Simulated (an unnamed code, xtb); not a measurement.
**Ranking isomers of C2H3NOSe**

10 gas-phase structures of C2H3NOSe, from a drawn sample of its isomers (lower ones may exist). Each was relaxed with GFN2-xTB; where two conformers were screened, the lower at r2SCAN-D4/def2-SVP is listed:

A. `C=NC=[Se]=O`, a singlet
B. a singlet given by its coordinates
C. a singlet given by its coordinates
D. `C[Se@](=O)C#N`, a singlet
E. `O=[Se@@]1CC=N1`, a singlet
F. `[H]/N=C\C=[Se]=O`, a singlet
G. `CN=C=[Se]=O`, a singlet
H. `N#CC[SeH]=O`, a singlet
I. `O=[Se@@]1C=CN1`, a singlet
J. `O=[Se@@]1C=NC1`, a singlet

B (Å):

```xyz
8

C     0.5911   -0.8173   -0.8715
C    -0.4754   -0.0923   -0.7027
N     1.4469   -1.6248   -1.1307
O    -1.1089   -0.1343    2.0771
Se   -1.7817   -0.7826    0.5122
H     2.3180   -1.7342   -0.6379
H    -0.6473    0.8592   -1.1732
H    -1.4803    0.7315    2.2700
```

Close contacts (Å): C1–C2 1.30, C1–N3 1.20, C2–Se5 1.91, O4–Se5 1.82, C2–H7 1.08, N3–H6 1.01, O4–H8 0.96.

C (Å):

```
atom    x (Å)    y (Å)    z (Å)
   C   0.9095  -2.3106   0.1301
   C  -0.2723  -0.2744  -0.5009
   N   0.0829  -1.3520  -0.0948
   O  -0.8197   0.7586  -0.6428
  Se  -1.5656   2.1375   1.0421
   H   0.5103  -3.2993   0.2659
   H   1.9669  -2.1298   0.2330
   H  -2.0960   2.9052  -0.0516
```

Close contacts (Å): C1–N3 1.29, C2–N3 1.21, C2–O4 1.18, O4–Se5 2.30, C1–H6 1.07, C1–H7 1.08, Se5–H8 1.44.

Problem. Make a reasoned guess at their ranking by r2SCAN-D4/def2-SVP single-point energy.

Solution. Calculated order at r2SCAN-D4/def2-SVP: B (0.000), F (0.629), H (0.685), A (0.858), D (0.860), C (0.863), E (0.995), G (1.116), I (1.214), J (1.338) eV. Less than 1 kcal/mol parts A and D; D and C, so the order within those pairs means little.

Energies above the lowest of each column, in eV; the last columns are at PBE0-D3(BJ)/def2-SVP geometries and were run for some of them only (a dash: not run or not comparable):

```json
{"structure": "B", "GFN2-xTB": "0.325", "HF/STO-3G": "0.000", "r2SCAN-D4/def2-SVP": "0.000", "PBE0-D3(BJ)/def2-SVP": "0.000", "CCSD(T)/def2-SVP + ΔMP2/def2-TZVPP": "0.000"}
{"structure": "F", "GFN2-xTB": "0.869", "HF/STO-3G": "3.153", "r2SCAN-D4/def2-SVP": "0.629", "PBE0-D3(BJ)/def2-SVP": "0.795", "CCSD(T)/def2-SVP + ΔMP2/def2-TZVPP": "–"}
{"structure": "H", "GFN2-xTB": "0.695", "HF/STO-3G": "2.339", "r2SCAN-D4/def2-SVP": "0.685", "PBE0-D3(BJ)/def2-SVP": "0.720", "CCSD(T)/def2-SVP + ΔMP2/def2-TZVPP": "0.323"}
{"structure": "A", "GFN2-xTB": "0.627", "HF/STO-3G": "3.607", "r2SCAN-D4/def2-SVP": "0.858", "PBE0-D3(BJ)/def2-SVP": "–", "CCSD(T)/def2-SVP + ΔMP2/def2-TZVPP": "–"}
{"structure": "D", "GFN2-xTB": "0.909", "HF/STO-3G": "1.960", "r2SCAN-D4/def2-SVP": "0.860", "PBE0-D3(BJ)/def2-SVP": "–", "CCSD(T)/def2-SVP + ΔMP2/def2-TZVPP": "–"}
{"structure": "C", "GFN2-xTB": "0.000", "HF/STO-3G": "2.912", "r2SCAN-D4/def2-SVP": "0.863", "PBE0-D3(BJ)/def2-SVP": "–", "CCSD(T)/def2-SVP + ΔMP2/def2-TZVPP": "–"}
{"structure": "E", "GFN2-xTB": "0.560", "HF/STO-3G": "2.561", "r2SCAN-D4/def2-SVP": "0.995", "PBE0-D3(BJ)/def2-SVP": "–", "CCSD(T)/def2-SVP + ΔMP2/def2-TZVPP": "–"}
{"structure": "G", "GFN2-xTB": "0.631", "HF/STO-3G": "2.917", "r2SCAN-D4/def2-SVP": "1.116", "PBE0-D3(BJ)/def2-SVP": "–", "CCSD(T)/def2-SVP + ΔMP2/def2-TZVPP": "–"}
{"structure": "I", "GFN2-xTB": "0.681", "HF/STO-3G": "3.449", "r2SCAN-D4/def2-SVP": "1.214", "PBE0-D3(BJ)/def2-SVP": "–", "CCSD(T)/def2-SVP + ΔMP2/def2-TZVPP": "–"}
{"structure": "J", "GFN2-xTB": "0.871", "HF/STO-3G": "2.916", "r2SCAN-D4/def2-SVP": "1.338", "PBE0-D3(BJ)/def2-SVP": "–", "CCSD(T)/def2-SVP + ΔMP2/def2-TZVPP": "–"}
```

CCSD(T)/def2-SVP + ΔMP2/def2-TZVPP puts B lowest of those it was run on; GFN2-xTB picks C. Some further structures that were screened fall inside this span and aren't listed. Flexible structures stand in one conformer each, not always the lowest. Frequencies (PBE0-D3(BJ)/def2-SVP) were run for B, H alone. The ΔMP2 step shifts differences by up to 0.143 eV, which makes them less sure. ΔMP2 is the change of the MP2 energy from the smaller to the larger basis.

Over these structures GFN2-xTB departs from r2SCAN-D4/def2-SVP by 0.318 eV on average once a common shift is removed. The r2SCAN-D4/def2-SVP energy: about 0.61 s on a shared host (unnamed code).
